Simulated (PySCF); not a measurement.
Calculation: PySCF with CAM-B3LYP-D3(BJ)/def2-SVP. Isolated molecules, 0 K electronic values unless said otherwise. Excitations are Tamm–Dancoff values on a coarser integration grid. The basis has no diffuse functions, so Rydberg states are missing or too high.

Reference species: cyclo-B6N6 (neutral, multiplicity 1).

The LUMO is -0.23 eV, the S1 excitation (TDA) is 5.39 eV and the dipole moment is 0.00 D. The HOMO comes out as -8.90 eV.

After one change: the LUMO increases by 0.92 eV; the S1 excitation (TDA) rises by 1.10 eV; the dipole moment stays essentially unchanged; the HOMO drops by 0.70 eV.

Q: What was changed between the two runs? The new species is one of these.
A. cyclo-B9N9
B. cyclo-B8N8
C. cyclo-B5N5
D. cyclo-B11N11

A: C, cyclo-B5N5
